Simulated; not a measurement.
Isolated molecules relaxed with PBE0-D4/def2-TZVP; ΔE leaves out vibrations. CBS: MP2 limit from def2 TZ/QZ plus the TZ coupled-cluster correction, frozen cores. Functionals use def2-TZVPP. B3LYP here is the variant with VWN-RPA as its local correlation; programs differ in this. Each species was taken in one conformer, which may not be the lowest.

Reaction (formal exchange of groups at the Si–F bond): `BO[SiH](C)F` + `C=C(C)F` → `BO[SiH2]C` + `C=C(F)CF`

```csv
level,ΔE (eV)
PBE0-D4,2.54
B3LYP-D4,2.57
r2SCAN,2.62
HF/def2-TZVPP,2.61
```

(1) What does CCSD(T)/CBS give? (An estimate is asked.)

Largest T1 diagnostic among the species: 0.012.

Answers

(1) The calculation gave: +2.67 eV. The listed levels differ from it by -0.13, -0.10, -0.05, -0.06 eV.

From PBE to PBE0 (25 % exact exchange), in def2-TZVPP and without D4, ΔE moves by +0.06 eV.

CCSD(T)/CBS has its own doubt, a few kJ/mol and more with outer-core shells, so smaller differences from it don't rank the levels.

Wall-clock times of runs on species here: CCSD(T)/def2-TZVPP single point (4 runs), 37 s to 2.6 min each. They ran on 2 to 4 threads of various AMD EPYC and Arm Neoverse processors (where recorded). Some shared hosts; development build.
